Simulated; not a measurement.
A set of 12 reactions (redistribution), with CCSD(T)/CBS values in kJ/mol:

| reaction | ΔE |
| --- | --- |
| `C=C[SiH](C)O` + `[SiH3][O][Zn][O][SiH3]` → `C=C[SiH](C)O[SiH3]` + `[OH][Zn][O][SiH3]` | -1.9 |
| `CN[SiH2]N` + `C=N[CH](F)[GeH3]` → `C=NC(F)[SiH2]N` + `C[NH][GeH3]` | 33.8 |
| `F[SiH2][InH2]` + `C[SiH2][SiH2][AsH2]` → `[AsH2][InH2]` + `C[SiH2][SiH2][SiH2]F` | -28.7 |
| `[CH3][GeH]([NH2])[CH]=O` + `FBBr` → `[CH3][GeH]([NH2])[F]` + `O=CBBr` | 43.3 |
| `B[SiH](O)C=O` + `[GeH3][C]#[C][GeH3]` → `B[SiH]([GeH3])C=O` + `OC#[C][GeH3]` | 178.7 |
| `C=C[SiH](C)O` + `BO` → `C[SiH](O)O` + `BC=C` | 6.4 |
| `[O]=[W]([F])([F])([Cl])[Cl]` + `O[SiH]1CN1` → `[O]=[W]([OH])([F])([F])[Cl]` + `Cl[SiH]1CN1` | 13.1 |
| `N[SiH](F)C[SiH3]` + `[AlH2]/[N]=C\S` → `[SiH3]/N=C\S` + `N[SiH](F)[CH2][AlH2]` | 22.8 |
| `[AlH2][CH2][SiH2][SeH]` + `[CH3][Al]([SiH3])[SiH3]` → `[CH3][Al]([AlH2])[SiH3]` + `[SiH3]C[SiH2][SeH]` | 49.3 |
| `[Br][Sn][Br]` + `C[CH2][Sn][F]` → `C[CH2][Sn][Br]` + `[F][Sn][Br]` | -9.3 |
| `CBOCN` + SiH₄ → `BC` + `NCO[SiH3]` | 56.4 |
| `CC[N](C)[Zr]([OH])([Cl])[Cl]` + `[Cl][Ge]([Cl])([Cl])[I]` → `[OH][Zr]([Cl])([Cl])[I]` + `CC[N](C)[Ge]([Cl])([Cl])[Cl]` | -20.4 |

Gas-phase electronic energies from the program, PBE0-D4/def2-TZVP geometries. CCSD(T)/CBS is the MP2 limit (def2-TZVPP, def2-QZVPP) plus CCSD(T) − MP2 in def2-TZVPP, frozen cores. This one scheme is used for every species. Double bonds are as drawn, so ΔE can hold a change between cis and trans. DFT in def2-TZVPP. B3LYP here is the variant with VWN-RPA as its local correlation; programs differ in this. Elements past krypton have def2 core potentials. For As, Br, Ge, I, In, Se, Sn, W, Zr outer-core shells are correlated without core-valence functions, which leaves a few kJ/mol of doubt a bond. Scalar relativity is left out up to krypton. One conformer a species, not always the lowest. Close contacts that the SMILES don't draw, and that count in the energies: Al···F 2.03 Å in `N[SiH](F)[CH2][AlH2]`; Se···Al 2.70 Å in `[AlH2][CH2][SiH2][SeH]`; H···Zr 2.73 Å in `CC[N](C)[Zr]([OH])([Cl])[Cl]`.

Question: Give the mean, mean absolute and largest difference (level minus CCSD(T)/CBS, kJ/mol) for: PBE-D4, r2SCAN-D4, PBE0-D4, B3LYP-D4, B2PLYP, PBE, r2SCAN, PBE0, CCSD/def2-TZVPP, CCSD(T)/def2-TZVPP, HF/def2-QZVPP, HF/CBS(def2), MP2/CBS(def2), CCSD/CBS(def2). (Best estimate.)

Answer: The calculation gave: 
```csv
level,mean,mean absolute,largest
PBE-D4,-1.1,9.2,-48.0
r2SCAN-D4,-1.0,4.7,-25.4
PBE0-D4,-1.3,6.1,-36.7
B3LYP-D4,-0.3,4.6,-19.3
B2PLYP,0.3,2.2,5.3
PBE,-1.0,8.2,-46.9
r2SCAN,-0.9,4.4,-25.0
PBE0,-1.2,5.7,-35.6
CCSD/def2-TZVPP,0.4,2.3,-5.5
CCSD(T)/def2-TZVPP,0.6,1.7,3.4
HF/def2-QZVPP,-2.8,10.1,-25.0
HF/CBS(def2),-2.8,10.2,-25.1
MP2/CBS(def2),1.1,2.7,9.9
CCSD/CBS(def2),-0.3,1.9,-4.0
```

The largest T1 diagnostic in the set is 0.021, for `[O]=[W]([OH])([F])([F])[Cl]` (customary mark 0.02).

CCSD(T)/CBS is a level of theory with its own doubt, and the functionals carry their triple-zeta basis error, so these figures describe this set and don't rank the functionals.

Wall times of runs on species here (3 to 17 atoms): PBE-D4/def2-TZVPP single point (47 runs), 0.6 to 8 s each on 2 to 4 threads, plus one NVIDIA H100 GPU for 7 of the runs; B3LYP-D4/def2-TZVPP single point (47 runs), 0.65 to 13 s each on 2 to 4 threads, plus one NVIDIA H100 GPU for 7 of the runs; r2SCAN-D4/def2-TZVPP single point (47 runs), 1.2 to 12 s each on 2 to 4 threads, plus one NVIDIA H100 GPU for 7 of the runs; MP2/def2-QZVPP single point (41 runs), 3.4 to 72 s each on 2 to 4 threads, plus one NVIDIA H100 GPU for 5 of the runs; PBE0-D4/def2-TZVP relaxation (47 runs), 2 s to 5.6 min each on 2 to 4 threads, plus one NVIDIA H100 GPU for 7 of the runs; PBE0-D4/def2-TZVP vibrational analysis (35 runs), 9 s to 7.6 min each on 2 to 4 threads, plus one NVIDIA H100 GPU for 4 of the runs. They ran on various AMD EPYC, Arm Neoverse and Intel Xeon processors (where recorded). Some hosts and some GPUs were shared, and the program was a development build.
